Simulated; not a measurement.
Reactions of F2H4OSi2, SMILES `O[SiH](F)[SiH2]F`.

Program: an electronic-structure code. Geometries: PBE0-D4/def2-TZVP. ΔE: electronic, gas phase. CBS: MP2 limit from def2 TZ/QZ plus the TZ coupled-cluster correction, frozen cores. This one scheme is used for every species, atoms too. Functionals use def2-TZVPP. No spin–orbit coupling; open shells (•) take unrestricted orbitals. Spin–orbit coupling would lower the free atoms: a little for F. Elements past krypton have def2 core potentials. For Ge, Nb, Te outer-core shells are correlated without core-valence functions, so the limit isn't a true one: a few kJ/mol of doubt a bond, and 10 to 20 or more in all where bonds break to atoms. Scalar relativity is left out up to krypton. One conformer a species, not always the lowest.

```csv
reaction,B2PLYP (eV),PBE0-D4 (eV),PBE-D4 (eV),CCSD(T)/CBS(def2) (eV)
`O[SiH](F)[SiH2]F` + `[OH][GeH2][SiH2][SiH3]` → `O[Si@H](F)[Si@H](O)F` + `[SiH3][SiH2][GeH3]`,-0.95,-0.95,-0.92,-0.96
`O[SiH](F)[SiH2]F` + `FC(F)[SiH3]` → `O[SiH](F)[SiH2][SiH3]` + trifluoromethane,1.04,0.75,0.75,1.02
`O[SiH](F)[SiH2]F` + `OCC1CO1` → `F[SiH2]C1CO1` + `OC[SiH](O)F`,-0.22,-0.12,-0.11,-0.22
`O[SiH](F)[SiH2]F` + `NC(F)[TeH]` → `NC([TeH])[SiH2]F` + `O[SiH](F)F`,-2.70,-2.55,-2.44,-2.81
`O[SiH](F)[SiH2]F` + `CN[SiH2]O` → `CN([SiH2]O)[SiH2]F` + `O[SiH2]F`,-1.06,-0.92,-0.84,-1.10
`O[SiH](F)[SiH2]F` + `CO[Si](F)(S)Cl` → `CO[SiH2][SiH](O)F` + `F[Si](F)(S)Cl`,0.07,0.09,0.09,0.08
`O[SiH](F)[SiH2]F` → F• + `O[SiH](F)[SiH2]`•,6.30,6.12,6.30,6.45
`O[SiH](F)[SiH2]F` + `FB1CS1` → `F[SiH2][SiH](F)F` + `OB1CS1`,-0.35,-0.34,-0.32,-0.35
`O[SiH](F)[SiH2]F` + `O=C=NB(Cl)Cl` → `O[SiH](F)[SiH2]Cl` + `O=C=NB(F)Cl`,-0.33,-0.39,-0.36,-0.34
`O[SiH](F)[SiH2]F` + `[NH]=[Nb]([NH2])([NH2])[OH]` → `N[SiH](F)[SiH2]F` + `[NH]=[Nb]([NH2])([OH])[OH]`,-0.19,-0.21,-0.22,-0.16
```

Largest T1 diagnostic: 0.021, for `[NH]=[Nb]([NH2])([OH])[OH]`.

Wall times of runs on species here (5 to 14 atoms): PBE-D4/def2-TZVPP single point (29 runs), 0.65 to 5.5 s each on 2 to 4 threads, plus one NVIDIA H100 GPU for 3 of the runs; PBE0-D4/def2-TZVP vibrational analysis (24 runs), 11 s to 3.4 min each on 2 to 4 threads, plus one NVIDIA H100 GPU for one of the runs. They ran on various AMD EPYC, Arm Neoverse and Intel Xeon processors (where recorded). Some hosts and some GPUs were shared, and the program was a development build.
